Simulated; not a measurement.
A set of 12 reactions (redistribution), with CCSD(T)/CBS values in kJ/mol:

```csv
reaction,ΔE
`[SiH3][GeH]1[CH2][O]1` + `[OH][GeH]([SH])[CH2]F` → `F[CH2][GeH]1[CH2][O]1` + `[OH][GeH]([SiH3])[SH]`,11.7
`[OH][Ge]([OH])([OH])[SiH3]` + `[SiH3][CH2][GaH2]` → `[OH][GeH]([OH])[SiH3]` + `O[SiH2][CH2][GaH2]`,-56.8
`[OH][Zr]([OH])([OH])[Cl]` + `C[O][In]([SH])[O]C(C)C` → `CC(C)[O][Zr]([OH])([OH])[Cl]` + `C[O][In]([OH])[SH]`,-11.9
`[CH3][Al]([F])[SiH2]F` + `[SiH3]SC[SiH2]Cl` → `[CH3][Al]([F])[S][SiH3]` + `F[SiH2]C[SiH2]Cl`,-207.8
`[NH2][AlH][CH]=S` + `N[SiH2]O[SiH2][SiH3]` → `[NH2][AlH][O][SiH2][SiH3]` + `N[SiH2]C=S`,-27.7
`[OH][Ge]([OH])([OH])[SiH3]` + `CBC` → `[OH][GeH]([OH])[OH]` + `CB(C)[SiH3]`,35.2
`O[SiH2]O[SiH](Cl)Cl` + `O[SiH2][AlH2]` → `[SiH3]O[SiH](Cl)Cl` + `O[SiH](O)[AlH2]`,15.4
`[SiH3]C[Se][SiH3]` + `C#[C][GaH][Cl]` → `[SiH3][Se][GaH][Cl]` + `C#CC[SiH3]`,-101.7
`[NH2][Ge][Br]` + `F[CH2][GeH2][SH]` → `[NH2][Ge][SH]` + `F[CH2][GeH2][Br]`,2.4
`C=CC[SiH](F)F` + `[SiH3]N[SiH](Cl)Cl` → `F[SiH](F)[SiH](Cl)Cl` + `C=CCN[SiH3]`,183.4
`C[Se][GeH3]` + `B[C@@H](F)[C@H](O)F` → `B[CH](F)[GeH3]` + `C[Se]C(O)F`,88.4
`[NH2][Zn][SH]` + `C[Se][SiH2]O` → `[NH2][Zn][OH]` + `C[Se][SiH2]S`,83.3
```

Calculated with an electronic-structure code (gas phase, PBE0-D4/def2-TZVP geometries, no zero-point term in ΔE). CCSD(T)/CBS is the MP2 limit (def2-TZVPP, def2-QZVPP) plus CCSD(T) − MP2 in def2-TZVPP, frozen cores. Functionals use def2-TZVPP. B3LYP here is the variant with VWN-RPA as its local correlation; programs differ in this. Elements past krypton have def2 core potentials. For Br, Ga, Ge, In, Se, Zr outer-core shells are correlated without core-valence functions, which leaves a few kJ/mol of doubt a bond. Scalar relativity is left out up to krypton. Each species was taken in one conformer, which may not be the lowest. Close contacts that the SMILES don't draw, and that count in the energies: Ga···O 2.24 Å in `O[SiH2][CH2][GaH2]`.

Task: Give the mean, mean absolute and largest difference (level minus CCSD(T)/CBS, kJ/mol) for: PBE-D4, PBE0-D4, B3LYP-D4, ωB97M-V, B2PLYP, PBE, PBE0, B3LYP, HF/def2-TZVPP, MP2/def2-TZVPP, SCS-MP2/def2-TZVPP, CCSD/def2-TZVPP, CCSD(T)/def2-TZVPP, MP2/def2-QZVPP. (Best estimate.)

Result: the program gave:
| level | mean | mean absolute | largest |
| --- | --- | --- | --- |
| PBE-D4 | -3.8 | 8.3 | -24.8 |
| PBE0-D4 | -2.2 | 4.1 | -14.6 |
| B3LYP-D4 | -0.3 | 3.8 | 11.8 |
| ωB97M-V | 0.2 | 2.0 | 4.1 |
| B2PLYP | -0.7 | 2.1 | -6.2 |
| PBE | -4.3 | 8.7 | -25.7 |
| PBE0 | -2.6 | 4.4 | -15.3 |
| B3LYP | -1.1 | 5.1 | -12.1 |
| HF/def2-TZVPP | 4.3 | 9.6 | 41.8 |
| MP2/def2-TZVPP | -0.8 | 3.4 | -11.9 |
| SCS-MP2/def2-TZVPP | 0.1 | 2.7 | 6.1 |
| CCSD/def2-TZVPP | 0.6 | 2.0 | 6.4 |
| CCSD(T)/def2-TZVPP | -0.1 | 1.3 | 5.4 |
| MP2/def2-QZVPP | -0.9 | 3.1 | -11.5 |

The largest T1 diagnostic in the set is 0.017, for `[NH2][Zn][OH]` (customary mark 0.02).

CCSD(T)/CBS is a level of theory with its own doubt, and the functionals carry their triple-zeta basis error, so these figures describe this set and don't rank the functionals.

Wall times of runs on species here (5 to 19 atoms): PBE-D4/def2-TZVPP single point (47 runs), 0.95 to 10 s each on 2 to 4 threads, plus one NVIDIA H100 GPU for 4 of the runs; B3LYP-D4/def2-TZVPP single point (47 runs), 1.4 to 13 s each on 2 to 4 threads, plus one NVIDIA H100 GPU for 4 of the runs; B97M-V/def2-TZVPP single point (29 runs), 2.5 to 18 s each on 2 to 4 threads, plus one NVIDIA H100 GPU for 2 of the runs; MP2/def2-QZVPP single point (45 runs), 4.2 to 53 s each on 2 to 4 threads, plus one NVIDIA H100 GPU for 8 of the runs; PBE0-D4/def2-TZVP relaxation (47 runs), 7.5 s to 5.1 min each on 2 to 4 threads, plus one NVIDIA H100 GPU for 8 of the runs; PBE0-D4/def2-TZVP vibrational analysis (27 runs), 29 s to 5.9 min each on 2 to 4 threads, plus one NVIDIA H100 GPU for 2 of the runs. They ran on various AMD EPYC, Arm Neoverse and Intel Xeon processors (where recorded). Some hosts and some GPUs were shared, so the times are rough. The program was a development build.
